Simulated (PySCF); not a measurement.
A species of formula C6H11F3 has this rotational fingerprint, computed with PBE0-D3(BJ)/def2-SVP geometry optimisation, gas phase in PySCF:

```
Rotational constants : A = 2316, B = 1200, C = 1163 MHz
Dipole components    : |μa| = 1.10 D, |μb| = 1.78 D, |μc| = 0.00 D
Inertial defect      : -204.56 u·Å²
κ                    : -0.93
```

**Question.** Which candidate fits, each taken in the one conformer that was computed?
A. `[CH3:1][C:2]([CH3:3])([CH2:4][F:5])[CH2:6][CH:7]([F:8])[F:9]` with C1–C2–C4–F5 -177°, C1–C2–C6–C7 -179°, C2–C6–C7–F8 -67°
B. `[CH3:1][C@@H:2]([CH2:3][F:4])[C@@H:5]([CH3:6])[CH:7]([F:8])[F:9]` with C1–C2–C3–F4 -178°, C1–C2–C5–C6 -50°, C2–C5–C7–F8 51°
C. `[CH3:1][CH:2]([CH3:3])[C@H:4]([CH3:5])[C:6]([F:7])([F:8])[F:9]` with C1–C2–C4–C5 -73°
D. `[CH3:1][C@H:2]([F:3])[CH2:4][CH2:5][CH2:6][CH:7]([F:8])[F:9]` with C1–C2–C4–C5 179°, C2–C4–C5–C6 -177°, C4–C5–C6–C7 -179°, C5–C6–C7–F8 180°
E. `[CH3:1][C:2]([F:3])([F:4])[C:5]([CH3:6])([CH3:7])[CH2:8][F:9]` with C1–C2–C5–C6 61°, C2–C5–C8–F9 180°
F. `[CH3:1][CH2:2][C@@:3]([CH3:4])([F:5])[CH2:6][CH:7]([F:8])[F:9]` with C1–C2–C3–C4 67°, C2–C3–C6–C7 -59°, C3–C6–C7–F8 74°

**Answer.** E. It is CC(F)(F)C(C)(C)CF, a near-prolate asymmetric top, point group Cs. The candidates at the same level (rigid rotor, commonest isotopes):

```tsv
SMILES	A (MHz)	B (MHz)	C (MHz)	μa (D)	μb (D)	μc (D)	Δ (u·Å²)	point group	rotor
CC[C@@](C)(F)CC(F)F	2123	1140	923.8	1.84	0.06	1.07	-134.22	C1	asymmetric top
CC(C)[C@H](C)C(F)(F)F	2373	1135	1078	2.00	0.83	0.24	-189.41	C1	near-prolate asymmetric top
CC(C)(CF)CC(F)F	2115	1096	993.4	2.79	1.13	1.09	-191.28	C1	asymmetric top
C[C@H](F)CCCC(F)F	4375	510.8	498.5	1.82	1.14	0.34	-91.04	C1	near-prolate asymmetric top
C[C@@H](CF)[C@@H](C)C(F)F	2126	1055	979.7	0.51	1.49	0.87	-201.06	C1	asymmetric top
CC(F)(F)C(C)(C)CF	2316	1200	1163	1.10	1.78	0.00	-204.56	Cs	near-prolate asymmetric top
```

`C[C@H](F)CCCC(F)F` has A 89 % too high; `CC[C@@](C)(F)CC(F)F` has C 21 % too low; `C[C@@H](CF)[C@@H](C)C(F)F` has C 16 % too low; `CC(C)[C@H](C)C(F)(F)F` has C 7 % too low; `CC(C)(CF)CC(F)F` has C 15 % too low. In the right answer the mirror of this Cs structure is the ab plane, so μc vanishes by symmetry (the 0.02 D computed is a residue). No structure here is proved a minimum.

Timing: 6 timed runs behind this (PBE0-D3(BJ)/def2-SVP geometry optimisation; inputs of 20 atoms) took 72 s to 6.2 min of wall time each (median 3.1 min), on one thread of various AMD EPYC and Arm Neoverse processors. The hosts were shared with other jobs, which can slow a run.
